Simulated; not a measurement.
Values are calculated unless marked as measured or tabulated.
Species: Kr+. Configuration: [Ar] 3d9.5 4s2 4p5.5 (fractional occupations, a model configuration).

Level of theory: scalar-relativistic Kohn-Sham, r2SCAN, spin-polarised, spherical densities, finite nucleus; open shells are filled with parallel spins first; meta-GGA in the generalised Kohn-Sham scheme; Fermi nuclear charge, rms radius 4.1884 fm (a radial shooting solver on a logarithmic mesh with Libxc functionals).

Energy parts (eV):
part                       energy
total                  -75886.260
kinetic                 77627.211
electron-nucleus      -182434.574
Hartree                 31537.253
exchange-correlation    -2616.151

Orbitals (lengths in bohr, moments of r in powers of bohr; <r^-3> diverges for s and p1/2):
orbital	occ.	eigenvalue (eV)	<r^-3>	<r^4>
1s up	1	-14215.00	-	0.00001389
1s down	1	-14214.94	-	0.00001389
2s up	1	-1900.680	-	0.002721
2s down	1	-1899.902	-	0.002718
2p up	3	-1680.702	1495	0.001974
2p down	3	-1680.086	1496	0.001971
3s up	1	-289.8719	-	0.1600
3s down	1	-288.7635	-	0.1604
3p up	3	-218.9183	225.0	0.1894
3p down	3	-217.7829	224.4	0.1900
3d up	5	-102.1644	27.50	0.2828
3d down	4.5	-100.9370	27.42	0.2853
4s up	1	-36.6818	-	10.74
4s down	1	-35.9760	-	10.94
4p up	3	-21.2321	21.49	21.75
4p down	2.5	-20.6127	21.18	22.48

The highest occupied level is 4p down at -20.613 eV. The electron density at the nucleus is 5.012e+04 e/bohr^3 (large components only). Summed over all electrons, <r^2> = 31.73 bohr^2, which gives a Langevin (diamagnetic) susceptibility term of -25.1 x 10^-6 cm^3/mol. The density falls to 0.001 e/bohr^3 at r = 3.68 bohr. Spin moment in Bohr magnetons: 1.

Time and hardware: the run behind this took 0.16 s of wall time on one thread of Arm Neoverse V2. The host was shared with other jobs.
